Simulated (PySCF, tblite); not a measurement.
Isomers of C4H11PSSi. Method: GFN2-xTB as coded in tblite; computed harmonic values from a numerical Hessian at the method's own geometry, unscaled. Against measured fundamentals such values can be off by several per cent, at times by over 20. Modes of hydrogen on phosphorus and silicon can be 10 to 20 % off. One conformer each.

Electronic energies: PBE0/pcSseg-1 single points on the GFN2-xTB geometries (PySCF, gas phase).

| SMILES | electronic energy, lowest = 0 (kJ/mol) |
| --- | --- |
| CC[P@@]1(=S)C[C@H]1[SiH3] | 45.8 |
| CC[Si]1(P)CSC1 | 0.0 |
| [SiH3]P1CCSCC1 | 17.1 |
| CS[Si@H](P)C1CC1 | 19.5 |

Problem. How do GFN2-xTB zero-point energies change the relative energies?

Solution. 
```csv
SMILES,ZPE (kJ/mol),of it from modes above 1550 cm⁻¹,electronic (kJ/mol),"with ZPE, lowest = 0 (kJ/mol)",lowest mode (cm⁻¹),rings
CC[Si]1(P)CSC1,362.2,189.7,0.0,0.0,33,1
[SiH3]P1CCSCC1,356.8,181.9,17.1,11.6,75,1
CS[Si@H](P)C1CC1,356.8,187.6,19.5,14.1,7i,1
CC[P@@]1(=S)C[C@H]1[SiH3],352.4,184.6,45.8,36.0,40,1
```

The zero-point energies span 9.8 kJ/mol, from `CC[P@@]1(=S)C[C@H]1[SiH3]` to `CC[Si]1(P)CSC1`. Slightly imaginary modes are left out of the zero-point energy: `CS[Si@H](P)C1CC1` 6.9i cm⁻¹. The order is unchanged.

Problem. And how do the electronic energies of GFN2-xTB itself compare?

Solution. `CC[Si]1(P)CSC1` 109.2; `[SiH3]P1CCSCC1` 0.0; `CS[Si@H](P)C1CC1` 38.1; `CC[P@@]1(=S)C[C@H]1[SiH3]` 39.0 kJ/mol, lowest = 0. Against the energies above, taken from the same isomer `CC[Si]1(P)CSC1`, the largest difference is 126.3 kJ/mol.

Problem. What do entropy and thermal enthalpy add at 298.15 K and 1 bar (rigid rotor, harmonic oscillator, one conformer each)?

Solution. 
```tsv
SMILES	point group	symmetry number	S (J/(mol K))	H − H(0) (kJ/mol)	ZPE + H − H(0) − TS (kJ/mol)
CC[Si]1(P)CSC1	C1	1	440.8	31.12	261.9
[SiH3]P1CCSCC1	Cs	1	402.0	27.97	264.9
CC[P@@]1(=S)C[C@H]1[SiH3]	C1	1	430.0	30.80	255.1
```

Not tabulated: `CS[Si@H](P)C1CC1` (lowest mode only 7i cm⁻¹).

Wall times with 18 atoms in the input, where recorded: PBE0/pcSseg-1 NMR shielding in PySCF (4 runs), 31 to 97 s each. They ran on one thread of various Arm Neoverse processors (where recorded). Some hosts were shared with other jobs.
